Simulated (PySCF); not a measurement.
Several molecules and their computed UV-vis stick spectra, shuffled. Theory: TDDFT CAM-B3LYP/def2-SVPD, vertical, gas phase, core orbitals frozen in the response in PySCF 2.14.0, density-fitted response routines. Geometries: PBE0-D3(BJ)/def2-SVP; one conformer of each isolated species. Triplets are in the Tamm–Dancoff approximation.

A. `F[Si](F)(F)S`
B. `O=CC#CC[SiH3]`
C. `CNC(C)=S`
D. `C=CO[SiH](F)F`
E. `Cc1cccnc1`

Lowest singlet levels (six at most, fewer where fewer were computed) with oscillator strengths:

1. 6.97 eV (f 0.070); 7.15 eV (f 0.382); 7.61 eV (f 0.021); 7.85 eV (f 0.018); 8.03 eV (f 0.006); 8.17 eV (f 0.005); T1 4.26 eV
2. 3.96 eV (f 0.000); 4.82 eV (f 0.000); 5.45 eV (f 0.264); 6.53 eV (f 0.001); 7.24 eV (f 0.000); 7.38 eV (f 0.006)
3. 3.50 eV (f 0.000); 5.20 eV (f 0.227); 5.76 eV (f 0.065); 6.03 eV (f 0.010); 6.43 eV (f 0.010); 6.74 eV (f 0.016); T1 3.19 eV
4. 5.01 eV (f 0.005); 5.43 eV (f 0.003); 5.45 eV (f 0.049); 6.27 eV (f 0.058); 7.12 eV (f 0.002); 7.27 eV (f 0.480); T1 4.17 eV
5. 6.49 eV (f 0.004); 6.93 eV (f 0.048); 8.11 eV (f 0.000); 8.69 eV (f 0.027); 8.75 eV (f 0.001); 8.89 eV (f 0.060); T1 6.00 eV

Question: Which spectrum belongs to which structure?

Answer: 1 = D, 2 = B, 3 = C, 4 = E, 5 = A.
- A: S1 at 6.49 eV, HOMO→LUMO+1 (68%), HOMO→LUMO (29%); Löwdin shares by element: HOMO sulfur 81%, silicon 8%, hydrogen 6%; LUMO sulfur 41%, silicon 30%, hydrogen 16%, fluorine 5% or more; HOMO -10.06 and LUMO 0.18 eV.
- B: S1 at 3.96 eV, HOMO-1→LUMO (94%); Löwdin shares by element: HOMO carbon 70% or more, oxygen 11% (atoms not listed hold the other 18%); LUMO carbon 58% or more, oxygen 26% (atoms not listed hold the other 15%); HOMO -9.33 and LUMO -0.74 eV.
- C: S1 at 3.50 eV, HOMO→LUMO (98%); S1 has the pattern of n→π* at C=S; HOMO -7.32 and LUMO 0.25 eV.
- D: S1 at 6.97 eV, HOMO→LUMO (56%), HOMO→LUMO+1 (18%), HOMO→LUMO+2 (9%); Löwdin shares by element: HOMO carbon 68%, oxygen 20%; LUMO carbon 41%, silicon 19%, oxygen 10% (atoms not listed hold the other 30%); HOMO -8.80 and LUMO 1.12 eV.
- E: S1 at 5.01 eV, HOMO-1→LUMO (97%); Löwdin shares by element: HOMO carbon 74% or more (atoms not listed hold the other 26%); LUMO carbon 48% or more, nitrogen 22% (atoms not listed hold the other 31%); HOMO -8.55 and LUMO 0.29 eV.

Timing: 5 timed runs behind this (TDDFT CAM-B3LYP/def2-SVPD; inputs of 6 to 14 atoms) needed 27 s to 2.5 min of wall time each (median 38 s), on one thread of Arm Neoverse N1 or Arm Neoverse V1 (where recorded). Some hosts were shared with other jobs.
